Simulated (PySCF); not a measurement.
A series of related molecules.

All values: PBE0/pcSseg-1 (PySCF) at GFN2-xTB geometries, gas phase, one conformer each.

(1) Rank by HOMO–LUMO gap, lowest first.
A. `[H]/N=C\C(C)(C)[SiH2]C(C)C`
B. `[H]/N=C\C(C)(C)[SiH2]SC`
C. `[H]/N=C\C(C)(C)[SiH2]S[SiH3]`

(2) Rank by the highest IAO charge on any atom, lowest value first.
A. `[H]/N=C\C(C)(C)[SiH3]`
B. `[H]/N=C\C(C)(C)[SiH2]OC`
C. `[H]/N=C\C(C)(C)[SiH2]SC`
D. `[H]/N=C\C(C)(C)[SiH2]CC`
E. `[H]/N=C\C(C)(C)[SiH2]C#CC`

(3) Rank by HOMO energy, lowest first.
A. `[H]/N=C\C(C)(C)[SiH2]C#CC`
B. `[H]/N=C\C(C)(C)[SiH2]S[SiH3]`
C. `CC([SiH2]SC)(/C=N\[H])C`

## Answers

(1) B (6.53 eV), C (6.69 eV), A (7.05 eV).

(2) A (+0.596 e), C (+0.682 e), D (+0.745 e), E (+0.769 e), B (+1.001 e).

(3) B (-7.32 eV), A (-7.08 eV), C (-6.95 eV).

All values together:

| SMILES | change | formula | μ (D) | HOMO (eV) | LUMO (eV) | lowest IAO charge (e) | highest IAO charge (e) | lowest Hirshfeld charge (e) | highest Hirshfeld charge (e) |
| --- | --- | --- | --- | --- | --- | --- | --- | --- | --- |
| [H]/N=C\C(C)(C)[SiH3] | parent | C4H11NSi | 2.52 | -7.20 | -0.17 | -0.443 (N) | +0.596 (Si) | -0.241 (N) | +0.315 (Si) |
| [H]/N=C\C(C)(C)[SiH2]SC | H on Si replaced by SCH3 | C5H13NSSi | 2.00 | -6.95 | -0.43 | -0.497 (C) | +0.682 (Si) | -0.237 (N) | +0.308 (Si) |
| [H]/N=C\C(C)(C)[SiH2]C#CC | H on Si replaced by propynyl | C7H13NSi | 4.09 | -7.08 | -0.28 | -0.445 (N) | +0.769 (Si) | -0.243 (N) | +0.351 (Si) |
| [H]/N=C\C(C)(C)[SiH2]S[SiH3] | H on Si replaced by SSiH3 | C4H13NSSi2 | 1.89 | -7.32 | -0.63 | -0.444 (S) | +0.681 (Si) | -0.236 (N) | +0.314 (Si) |
| [H]/N=C\C(C)(C)[SiH2]OC | H on Si replaced by OCH3 | C5H13NOSi | 2.98 | -7.01 | 0.01 | -0.638 (O) | +1.001 (Si) | -0.240 (N) | +0.392 (Si) |
| [H]/N=C\C(C)(C)[SiH2]C(C)C | H on Si replaced by iPr | C7H17NSi | 2.27 | -7.16 | -0.12 | -0.449 (N) | +0.731 (Si) | -0.236 (N) | +0.337 (Si) |
| [H]/N=C\C(C)(C)[SiH2]CC | H on Si replaced by C2H5 | C6H15NSi | 2.32 | -7.12 | -0.09 | -0.532 (C) | +0.745 (Si) | -0.243 (N) | +0.340 (Si) |

Conformers: `[H]/[N:6]=[CH:5]\[C:2]([CH3:1])([CH3:3])[SiH3:4]` with C1–C2–C5–N6 -20°; `[H]/[N:8]=[CH:7]\[C:4]([SiH2:3][S:2][CH3:1])([CH3:5])[CH3:6]` with C1–S2–Si3–C4 -178°, S2–Si3–C4–C5 -62°, Si3–C4–C7–N8 99°; `[H]/[N:9]=[CH:8]\[C:5]([SiH2:4][C:3]#[C:2][CH3:1])([CH3:6])[CH3:7]` with C3–Si4–C5–C6 62°, Si4–C5–C8–N9 -99°; `[H]/[N:5]=[CH:4]\[C:2]([CH3:1])([CH3:3])[SiH2:6][S:7][SiH3:8]` with C1–C2–C4–N5 -140°, C1–C2–Si6–S7 60°, C2–Si6–S7–Si8 -179°; `[H]/[N:8]=[CH:7]\[C:4]([SiH2:3][O:2][CH3:1])([CH3:5])[CH3:6]` with C1–O2–Si3–C4 178°, O2–Si3–C4–C5 58°, Si3–C4–C7–N8 101°; `[H]/[N:9]=[CH:8]\[C:5]([SiH2:4][CH:2]([CH3:1])[CH3:3])([CH3:6])[CH3:7]` with C1–C2–Si4–C5 75°, C2–Si4–C5–C6 58°, Si4–C5–C8–N9 107°; `[H]/[N:8]=[CH:7]\[C:4]([SiH2:3][CH2:2][CH3:1])([CH3:5])[CH3:6]` with C1–C2–Si3–C4 178°, C2–Si3–C4–C5 62°, Si3–C4–C7–N8 101°.

Problem. Give the shifts from the parent, `[H]/N=C\C(C)(C)[SiH3]`.

Solution. 
```
                      SMILES  change in μ (D)  change in HOMO (eV)  change in LUMO (eV)
     [H]/N=C\C(C)(C)[SiH2]SC            -0.52                +0.25                -0.26
   [H]/N=C\C(C)(C)[SiH2]C#CC            +1.57                +0.12                -0.11
[H]/N=C\C(C)(C)[SiH2]S[SiH3]            -0.63                -0.12                -0.46
     [H]/N=C\C(C)(C)[SiH2]OC            +0.46                +0.19                +0.18
  [H]/N=C\C(C)(C)[SiH2]C(C)C            -0.25                +0.04                +0.05
     [H]/N=C\C(C)(C)[SiH2]CC            -0.20                +0.08                +0.08
```

Run times: 7 timed runs behind this (PBE0/pcSseg-1 NMR shielding; inputs of 17 to 26 atoms) took 41 to 96 s of wall time each (median 58 s), on one thread of Arm Neoverse V1 or Intel Xeon Platinum 8488C. The hosts were shared with other jobs.
